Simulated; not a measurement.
Results of a calculation; reference values are marked as such.
Species: Np4+. Configuration: [Rn] 5f3 (the NIST ground configuration).

Code: a radial shooting solver on a logarithmic mesh with Libxc functionals. Model: Dirac Kohn-Sham, B86b exchange with PBE correlation, spin-unpolarised, spherical densities, point nucleus; open shells fill j = l - 1/2 first.

Energy parts (eV):
total: -785828.40
kinetic: 970491.98
electron-nucleus: -2031994.90
Hartree: 288980.34
exchange-correlation: -13305.82

Orbitals (lengths in bohr, moments of r in powers of bohr; r(max) is where P^2 peaks):
orbital,occ.,eigenvalue (eV),<r>,<1/r>,r(max),<r^4>,small-component weight
1s1/2,2,-118986.4,0.01342,125.6,0.007950,1.843e-07,1.31e-01
2s1/2,2,-22344.25,0.05554,31.79,0.04771,0.00002489,3.09e-02
2p1/2,2,-21547.52,0.04493,31.66,0.03396,0.00001421,3.10e-02
2p3/2,4,-17504.82,0.05531,23.08,0.04303,0.00002735,2.61e-02
3s1/2,2,-5690.151,0.1447,11.54,0.1347,0.0008851,1.06e-02
3p1/2,2,-5329.475,0.1359,11.43,0.1247,0.0007503,1.06e-02
3p3/2,4,-4395.242,0.1546,9.158,0.1427,0.001208,9.13e-03
3d3/2,4,-3829.443,0.1332,9.062,0.1097,0.0007628,9.02e-03
3d5/2,6,-3641.201,0.1387,8.610,0.1144,0.0008736,8.66e-03
4s1/2,2,-1489.210,0.3143,4.946,0.2998,0.01787,3.87e-03
4p1/2,2,-1326.444,0.3125,4.829,0.2957,0.01818,3.77e-03
4p3/2,4,-1081.540,0.3493,4.050,0.3305,0.02799,3.21e-03
4d3/2,4,-823.9555,0.3456,3.870,0.3181,0.02921,3.00e-03
4d5/2,6,-779.0993,0.3565,3.712,0.3280,0.03289,2.86e-03
4f5/2,6,-440.5089,0.3448,3.449,0.2784,0.03446,2.52e-03
4f7/2,8,-428.7082,0.3502,3.389,0.2827,0.03650,2.47e-03
5s1/2,2,-363.2904,0.6530,2.201,0.6214,0.3183,1.26e-03
5p1/2,2,-299.6618,0.6786,2.087,0.6389,0.3810,1.16e-03
5p3/2,4,-240.8546,0.7571,1.799,0.7106,0.5902,9.69e-04
5d3/2,4,-147.8717,0.8439,1.579,0.7656,0.9819,7.76e-04
5d5/2,6,-139.0824,0.8713,1.520,0.7888,1.117,7.34e-04
5f5/2,3,-41.6703,1.266,1.034,0.9946,6.753,3.65e-04
5f7/2,0,-40.5714,1.292,1.012,1.013,7.340,3.51e-04
6s1/2,2,-86.4513,1.413,0.9459,1.310,6.968,3.21e-04
6p1/2,2,-67.3094,1.556,0.8489,1.420,10.51,2.64e-04
6p3/2,4,-56.6892,1.752,0.7370,1.598,16.79,2.10e-04

The highest occupied level is 5f5/2 at -41.670 eV. For comparison, the ionisation energy in NIST's Atomic Spectra Database is 48 eV (theoretical). In exact Kohn-Sham theory the highest level is minus the ionisation energy, but local and semilocal functionals leave it too shallow, through self-interaction and a potential that decays too fast; potentials with the right tail come closer.

Beside tabulated values, note that spin-unpolarised runs miss the spin-polarisation part of the exchange energy of open shells.

The calculation behind this took 0.24 s of wall time on one thread (processor not recorded).
